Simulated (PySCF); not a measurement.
PySCF job for H₈NSi₂, SMILES [SiH3][NH2+][SiH3], charge +1, PBE/def2-TZVPD. Geometry: PBE0-D3(BJ)/def2-SVP. The isomer is the one that the SMILES or the coordinates give; other isomers of the formula were not compared.

```python
import numpy as np
from pyscf import gto, scf, dft, lo
from pyscf.data import radii
from pyscf.prop.polarizability import rks as pol

mol = gto.M(
    atom='''
    Si    1.61247795    0.00000367   -0.20999700
    N     0.00000000    0.00000000    0.77721607
    Si   -1.61247795   -0.00000367   -0.20999700
    H     2.67248656   -0.01147348    0.82332119
    H     1.52401942    1.25079235   -0.99719709
    H     1.51378206   -1.23916796   -1.01422669
    H    -0.00021905   -0.81364781    1.40780429
    H     0.00021905    0.81364782    1.40780428
    H    -1.51378207    1.23916795   -1.01422671
    H    -1.52401942   -1.25079238   -0.99719707
    H    -2.67248655    0.01147348    0.82332119
    ''',
    basis='def2-TZVPD',
    charge=1,
    spin=0,
    symmetry=True,
    max_memory=1600,
    verbose=4,
)
mf = dft.RKS(mol, xc='pbe').density_fit(auxbasis='def2-universal-jkfit')
mf.grids.level = 3
mf.conv_tol = 1e-10
mf.max_cycle = 100
mf.kernel()
mf.analyze()

# [left out here: the lines that compute and print the populations, bond orders and multipoles]
```

Program output:

```
PySCF version 2.14.0

[INPUT] verbose = 4
[INPUT] num. atoms = 11
[INPUT] num. electrons = 42
[INPUT] charge = 1
[INPUT] spin (= nelec alpha-beta = 2S) = 0
[INPUT] symmetry True subgroup None
[INPUT] Mole.unit = angstrom
[INPUT] Symbol           X                Y                Z      unit          X                Y                Z       unit  Magmom
[INPUT]  1 Si     1.612477950000   0.000003670000  -0.209997000000 AA    3.047141707400   0.000006935295  -0.396836816980 Bohr   0.0
[INPUT]  2 N      0.000000000000   0.000000000000   0.777216070000 AA    0.000000000000   0.000000000000   1.468725511911 Bohr   0.0
[INPUT]  3 Si    -1.612477950000  -0.000003670000  -0.209997000000 AA   -3.047141707400  -0.000006935295  -0.396836816980 Bohr   0.0
[INPUT]  4 H      2.672486560000  -0.011473480000   0.823321190000 AA    5.050267669981  -0.021681734896   1.555851561651 Bohr   0.0
[INPUT]  5 H      1.524019420000   1.250792350000  -0.997197090000 AA    2.879979312318   2.363654980201  -1.884429392313 Bohr   0.0
[INPUT]  6 H      1.513782060000  -1.239167960000  -1.014226690000 AA    2.860633505680  -2.341688066736  -1.916610672324 Bohr   0.0
[INPUT]  7 H     -0.000219050000  -0.813647810000   1.407804290000 AA   -0.000413944508  -1.537571522752   2.660364545088 Bohr   0.0
[INPUT]  8 H      0.000219050000   0.813647820000   1.407804280000 AA    0.000413944508   1.537571541649   2.660364526191 Bohr   0.0
[INPUT]  9 H     -1.513782070000   1.239167950000  -1.014226710000 AA   -2.860633524577   2.341688047839  -1.916610710119 Bohr   0.0
[INPUT] 10 H     -1.524019420000  -1.250792380000  -0.997197070000 AA   -2.879979312318  -2.363655036893  -1.884429354519 Bohr   0.0
[INPUT] 11 H     -2.672486550000   0.011473480000   0.823321190000 AA   -5.050267651084   0.021681734896   1.555851561651 Bohr   0.0

nuclear repulsion = 161.579035703452
point group symmetry = C2
symmetry origin: [ 0.00000000e+00 -1.31841357e-09 -5.27365432e-09]
symmetry axis x: [ 1.00000000e+00 -3.04583839e-10  2.22964581e-10]
symmetry axis y: [-3.04583839e-10 -1.00000000e+00 -5.20151462e-10]
symmetry axis z: [-2.22964581e-10 -5.20151472e-10  1.00000000e+00]
num. orbitals of irrep A = 100
num. orbitals of irrep B = 95
number of shells = 83
number of NR pGTOs = 278
number of NR cGTOs = 195
basis = def2-TZVPD
ecp = {}


[settings echo left out]
init E= -638.005515356487
HOMO (B) = -0.34843650264777  LUMO (A) = -0.0845853612600678  gap/eV = 7.17976
cycle= 1 E= -637.951553533715  delta_E= 0.054  |g|= 0.323  |ddm|= 2.34
HOMO (B) = -0.495284902409685  LUMO (A) = -0.249749450066549  gap/eV = 6.68136
cycle= 2 E= -637.947328701626  delta_E= 0.00422  |g|= 0.37  |ddm|= 0.513
HOMO (B) = -0.492967258294572  LUMO (A) = -0.247951987354284  gap/eV = 6.66721
cycle= 3 E= -637.971124728676  delta_E= -0.0238  |g|= 0.103  |ddm|= 0.241
HOMO (B) = -0.492569267146315  LUMO (A) = -0.243072309769634  gap/eV = 6.78916
cycle= 4 E= -637.973672387403  delta_E= -0.00255  |g|= 0.0159  |ddm|= 0.0743
HOMO (B) = -0.494220998980474  LUMO (A) = -0.244074625238859  gap/eV = 6.80683
cycle= 5 E= -637.973733305447  delta_E= -6.09e-05  |g|= 0.0031  |ddm|= 0.0174
HOMO (B) = -0.493850762390192  LUMO (A) = -0.243919916729215  gap/eV = 6.80096
cycle= 6 E= -637.973736265884  delta_E= -2.96e-06  |g|= 0.000556  |ddm|= 0.00324
HOMO (B) = -0.493783761790857  LUMO (A) = -0.24391618922564  gap/eV = 6.79924
cycle= 7 E= -637.973736361688  delta_E= -9.58e-08  |g|= 0.000112  |ddm|= 0.000567
HOMO (B) = -0.493795252613383  LUMO (A) = -0.243914508156799  gap/eV = 6.79960
cycle= 8 E= -637.973736366995  delta_E= -5.31e-09  |g|= 2.53e-05  |ddm|= 0.000133
HOMO (B) = -0.493793895363442  LUMO (A) = -0.243915004925743  gap/eV = 6.79955
cycle= 9 E= -637.973736367279  delta_E= -2.84e-10  |g|= 3.5e-06  |ddm|= 2.98e-05
HOMO (B) = -0.493794033316508  LUMO (A) = -0.243915041001181  gap/eV = 6.79955
cycle= 10 E= -637.973736367287  delta_E= -7.73e-12  |g|= 5.11e-07  |ddm|= 4.12e-06
HOMO (B) = -0.493793996399237  LUMO (A) = -0.243915022155409  gap/eV = 6.79955
Extra cycle  E= -637.973736367284  delta_E= 2.73e-12  |g|= 4.95e-07  |ddm|= 9.75e-07
converged SCF energy = -637.973736367284
**** SCF Summaries ****
Total Energy =                        -637.973736367284118
Nuclear Repulsion Energy =             161.579035703451780
One-electron Energy =                -1194.216432607792058
Two-electron Energy =                  394.663660537056046
Two-electron Coulomb Energy =          445.737455238200482
DFT Exchange-Correlation Energy =      -51.073794701144458
HOMO-LUMO gap [eV] =                     6.799553226430432
Wave-function symmetry = A
occupancy for each irrep:      A    B
                              11   10
**** MO energy ****
MO #1 (A #1), energy= -65.614303774172 occ= 2
MO #2 (B #1), energy= -65.6143021337314 occ= 2
MO #3 (A #2), energy= -14.2530116944691 occ= 2
MO #4 (A #3), energy= -5.26139041950327 occ= 2
MO #5 (B #2), energy= -5.26138534479711 occ= 2
MO #6 (A #4), energy= -3.67498618743383 occ= 2
[...]
pop of  1 N 2pz           1.39195
pop of  1 N 3px           0.00152
pop of  1 N 3py           0.00045
pop of  1 N 3pz           0.00114
pop of  1 N 4px           0.00139
pop of  1 N 4py           0.00053
pop of  1 N 4pz           0.00081
pop of  1 N 3dxy          0.00004
pop of  1 N 3dyz          0.00138
pop of  1 N 3dz^2         0.00009
pop of  1 N 3dxz          0.00019
pop of  1 N 3dx2-y2       0.00077
pop of  1 N 4dxy          0.00013
pop of  1 N 4dyz          0.00049
pop of  1 N 4dz^2         0.00014
pop of  1 N 4dxz          0.00003
pop of  1 N 4dx2-y2       0.00024
pop of  1 N 5dxy          0.00041
pop of  1 N 5dyz          0.00095
pop of  1 N 5dz^2         0.00019
pop of  1 N 5dxz          0.00078
pop of  1 N 5dx2-y2       0.00080
pop of  1 N 4f-3          0.00002
pop of  1 N 4f-2          0.00000
pop of  1 N 4f-1          0.00004
pop of  1 N 4f+0          0.00005
pop of  1 N 4f+1          0.00000
pop of  1 N 4f+2          0.00109
pop of  1 N 4f+3          0.00001
pop of  2 Si 1s           1.99998
pop of  2 Si 2s           1.99955
pop of  2 Si 3s           1.11931
pop of  2 Si 4s           0.00456
pop of  2 Si 5s           0.00027
pop of  2 Si 6s           0.00014
pop of  2 Si 2px          1.99977
pop of  2 Si 2py          1.99979
pop of  2 Si 2pz          1.99978
pop of  2 Si 3px          0.58591
pop of  2 Si 3py          0.88570
pop of  2 Si 3pz          0.77052
pop of  2 Si 4px          0.00706
pop of  2 Si 4py          0.01029
pop of  2 Si 4pz          0.00886
pop of  2 Si 5px          0.00070
pop of  2 Si 5py          0.00026
pop of  2 Si 5pz          0.00043
pop of  2 Si 6px          0.00008
pop of  2 Si 6py          0.00006
pop of  2 Si 6pz          0.00006
pop of  2 Si 3dxy         0.00128
pop of  2 Si 3dyz         0.00606
pop of  2 Si 3dz^2        0.00260
pop of  2 Si 3dxz         0.00768
pop of  2 Si 3dx2-y2      0.00740
pop of  2 Si 4dxy         0.00062
pop of  2 Si 4dyz         0.00304
pop of  2 Si 4dz^2        0.00023
pop of  2 Si 4dxz         0.00298
pop of  2 Si 4dx2-y2      0.00286
pop of  2 Si 5dxy         0.00028
pop of  2 Si 5dyz         0.00021
pop of  2 Si 5dz^2        0.00003
pop of  2 Si 5dxz         0.00050
pop of  2 Si 5dx2-y2      0.00030
pop of  2 Si 4f-3         0.00003
pop of  2 Si 4f-2         0.00002
pop of  2 Si 4f-1         0.00003
pop of  2 Si 4f+0         0.00006
pop of  2 Si 4f+1         0.00006
pop of  2 Si 4f+2         0.00157
pop of  2 Si 4f+3         0.00005
pop of  3 H 1s            1.01296
pop of  3 H 2s            0.00559
pop of  3 H 3s            0.00042
pop of  3 H 2px           0.00289
pop of  3 H 2py           0.00065
pop of  3 H 2pz           0.00177
pop of  3 H 3px           0.00020
pop of  3 H 3py           0.00125
pop of  3 H 3pz           0.00059
pop of  4 H 1s            1.01876
pop of  4 H 2s            0.00508
pop of  4 H 3s            0.00042
pop of  4 H 2px           0.00033
pop of  4 H 2py           0.00314
pop of  4 H 2pz           0.00184
pop of  4 H 3px           0.00081
pop of  4 H 3py           0.00050
pop of  4 H 3pz           0.00075
pop of  5 H 1s            1.01886
pop of  5 H 2s            0.00508
pop of  5 H 3s            0.00042
pop of  5 H 2px           0.00032
pop of  5 H 2py           0.00310
pop of  5 H 2pz           0.00189
pop of  5 H 3px           0.00081
pop of  5 H 3py           0.00051
pop of  5 H 3pz           0.00074
pop of  6 H 1s            0.70421
pop of  6 H 2s            0.00353
pop of  6 H 3s            0.00407
pop of  6 H 2px           0.00046
pop of  6 H 2py           0.00072
pop of  6 H 2pz           0.00069
pop of  6 H 3px           0.00080
pop of  6 H 3py           0.00064
pop of  6 H 3pz           0.00033
pop of  7 H 1s            0.70421
pop of  7 H 2s            0.00353
pop of  7 H 3s            0.00407
pop of  7 H 2px           0.00046
pop of  7 H 2py           0.00072
pop of  7 H 2pz           0.00069
pop of  7 H 3px           0.00080
pop of  7 H 3py           0.00064
pop of  7 H 3pz           0.00033
pop of  8 H 1s            1.01886
pop of  8 H 2s            0.00508
pop of  8 H 3s            0.00042
pop of  8 H 2px           0.00032
pop of  8 H 2py           0.00310
pop of  8 H 2pz           0.00189
pop of  8 H 3px           0.00081
pop of  8 H 3py           0.00051
pop of  8 H 3pz           0.00074
pop of  9 H 1s            1.01876
pop of  9 H 2s            0.00508
pop of  9 H 3s            0.00042
pop of  9 H 2px           0.00033
pop of  9 H 2py           0.00314
pop of  9 H 2pz           0.00184
pop of  9 H 3px           0.00081
pop of  9 H 3py           0.00050
pop of  9 H 3pz           0.00075
pop of  10 H 1s           1.01296
pop of  10 H 2s           0.00559
pop of  10 H 3s           0.00042
pop of  10 H 2px          0.00289
pop of  10 H 2py          0.00065
pop of  10 H 2pz          0.00177
pop of  10 H 3px          0.00020
pop of  10 H 3py          0.00125
pop of  10 H 3pz          0.00059
 [note: PySCF takes these on meta-Lowdin orbitals]
 ** Mulliken atomic charges  **
charge of    0Si =      0.56899
charge of    1N =     -0.52772
charge of    2Si =      0.56899
charge of    3H =     -0.02634
charge of    4H =     -0.03163
charge of    5H =     -0.03173
charge of    6H =      0.28457
charge of    7H =      0.28457
charge of    8H =     -0.03173
charge of    9H =     -0.03163
charge of   10H =     -0.02634

WARN: System has nonzero charge 1; the dipole moment is origin-dependent.
Location of origin: [0. 0. 0.]

Dipole moment(X, Y, Z, Debye): -0.00000, -0.00000,  1.73039
Mulliken charges [ 0.1228 -0.3418  0.1228  0.0671  0.0665  0.0664  0.3482  0.3482  0.0664
  0.0665  0.0671] spin [0. 0. 0. 0. 0. 0. 0. 0. 0. 0. 0.]
lowdin charges [ 0.6931 -0.2934  0.6931 -0.0478 -0.0447 -0.0447  0.0908  0.0908 -0.0447
 -0.0447 -0.0478] spin [0. 0. 0. 0. 0. 0. 0. 0. 0. 0. 0.]
meta_lowdin charges [ 0.569  -0.5277  0.569  -0.0263 -0.0316 -0.0317  0.2846  0.2846 -0.0317
 -0.0316 -0.0263] spin [0. 0. 0. 0. 0. 0. 0. 0. 0. 0. 0.]
IAO charges [ 0.6883 -0.6766  0.6883 -0.0516 -0.058  -0.0581  0.3177  0.3177 -0.0581
 -0.058  -0.0516] spin [0. 0. 0. 0. 0. 0. 0. 0. 0. 0. 0.]
bond order Si1-N2: Mayer 0.902, Wiberg (Lowdin) 1.132
bond order Si1-Si3: Mayer 0.060, Wiberg (Lowdin) 0.203
bond order N2-Si3: Mayer 0.902, Wiberg (Lowdin) 1.132
bond order Si1-H4: Mayer 0.910, Wiberg (Lowdin) 0.890
bond order N2-H4: Mayer 0.019, Wiberg (Lowdin) 0.131
bond order Si1-H5: Mayer 0.923, Wiberg (Lowdin) 0.880
bond order N2-H5: Mayer 0.019, Wiberg (Lowdin) 0.134
bond order H4-H5: Mayer 0.016, Wiberg (Lowdin) 0.109
bond order Si1-H6: Mayer 0.923, Wiberg (Lowdin) 0.880
bond order N2-H6: Mayer 0.019, Wiberg (Lowdin) 0.134
bond order H4-H6: Mayer 0.016, Wiberg (Lowdin) 0.109
bond order H5-H6: Mayer 0.012, Wiberg (Lowdin) 0.106
bond order Si1-H7: Mayer 0.014, Wiberg (Lowdin) 0.122
bond order N2-H7: Mayer 0.868, Wiberg (Lowdin) 0.961
bond order Si3-H7: Mayer 0.014, Wiberg (Lowdin) 0.122
bond order Si1-H8: Mayer 0.014, Wiberg (Lowdin) 0.122
bond order N2-H8: Mayer 0.868, Wiberg (Lowdin) 0.961
bond order Si3-H8: Mayer 0.014, Wiberg (Lowdin) 0.122
bond order H7-H8: Mayer 0.018, Wiberg (Lowdin) 0.102
bond order N2-H9: Mayer 0.019, Wiberg (Lowdin) 0.134
bond order Si3-H9: Mayer 0.923, Wiberg (Lowdin) 0.880
bond order N2-H10: Mayer 0.019, Wiberg (Lowdin) 0.134
bond order Si3-H10: Mayer 0.923, Wiberg (Lowdin) 0.880
bond order H9-H10: Mayer 0.012, Wiberg (Lowdin) 0.106
bond order N2-H11: Mayer 0.019, Wiberg (Lowdin) 0.131
bond order Si3-H11: Mayer 0.910, Wiberg (Lowdin) 0.890
bond order H9-H11: Mayer 0.016, Wiberg (Lowdin) 0.109
bond order H10-H11: Mayer 0.016, Wiberg (Lowdin) 0.109
dipole / D [-0.     -0.      1.7304] traceless quadrupole (Buckingham) / D A [[ 8.1753e+00  4.0000e-04  0.0000e+00]
 [ 4.0000e-04 -6.3298e+00  0.0000e+00]
 [ 0.0000e+00  0.0000e+00 -1.8455e+00]]
ESP charges [ 4.858e-01 -9.430e-01  4.858e-01  6.000e-04  7.000e-03  6.700e-03
  4.714e-01  4.714e-01  6.700e-03  7.000e-03  6.000e-04]
Isotropic polarizability 58.7157189153
Polarizability anisotropy 13.4470371755
```

The calculation finished and met its thresholds.
